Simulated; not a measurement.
The bohrium ion Bh+, configuration [Rn] 5f14 6d4 7s1 7p1 (not the ground configuration). Calculated with a radial shooting solver on a logarithmic mesh with Libxc functionals: Dirac Kohn-Sham, PBEsol, spin-unpolarised, spherical densities, finite nucleus; open shells fill j = l - 1/2 first; Fermi nuclear charge, rms radius 5.97 fm (estimated from 0.836 A^(1/3) + 0.57 fm).

Unscreened Slater integrals over Kohn-Sham orbitals (hartree). Large and small components are both included. Empty in this configuration: 6d5/2.

integral            value
F0(7p1/2,7p1/2)   0.27630
F0(7p1/2,6d3/2)   0.32571
G1(7p1/2,6d3/2)   0.10215
F0(7p1/2,7s1/2)   0.30049
G1(7p1/2,7s1/2)   0.19764
F0(7p1/2,5f7/2)   0.35644
G4(7p1/2,5f7/2)  0.012187
F0(7p1/2,6d5/2)   0.32083
G3(7p1/2,6d5/2)  0.081731
F0(6d3/2,6d3/2)   0.45934
F2(6d3/2,6d3/2)   0.24142
F0(6d3/2,7s1/2)   0.37606
G2(6d3/2,7s1/2)   0.13273
F0(6d3/2,5f7/2)   0.57758
F2(6d3/2,5f7/2)   0.17408
G3(6d3/2,5f7/2)  0.060896
G5(6d3/2,5f7/2)  0.047491
F0(6d3/2,6d5/2)   0.44289
F2(6d3/2,6d5/2)   0.23159
G2(6d3/2,6d5/2)   0.23057
G4(6d3/2,6d5/2)   0.15274
F0(7s1/2,7s1/2)   0.33491
F0(7s1/2,5f7/2)   0.42610
G3(7s1/2,5f7/2)  0.019558
F0(7s1/2,6d5/2)   0.36816
G2(7s1/2,6d5/2)   0.14564
F0(5f7/2,5f7/2)    1.0730
F2(5f7/2,5f7/2)   0.54089
F4(5f7/2,5f7/2)   0.35763
F6(5f7/2,5f7/2)   0.26451
F0(5f7/2,6d5/2)   0.54330
F2(5f7/2,6d5/2)   0.15227
F4(5f7/2,6d5/2)  0.074482
G1(5f7/2,6d5/2)  0.058133
G3(5f7/2,6d5/2)  0.049087
G5(5f7/2,6d5/2)  0.038625
F0(6d5/2,6d5/2)   0.42827
F2(6d5/2,6d5/2)   0.22440
F4(6d5/2,6d5/2)   0.14839

Time and hardware: the calculation behind this took 0.29 s (wall time) on one thread of Arm Neoverse N1. The host was shared, so the time is rough.
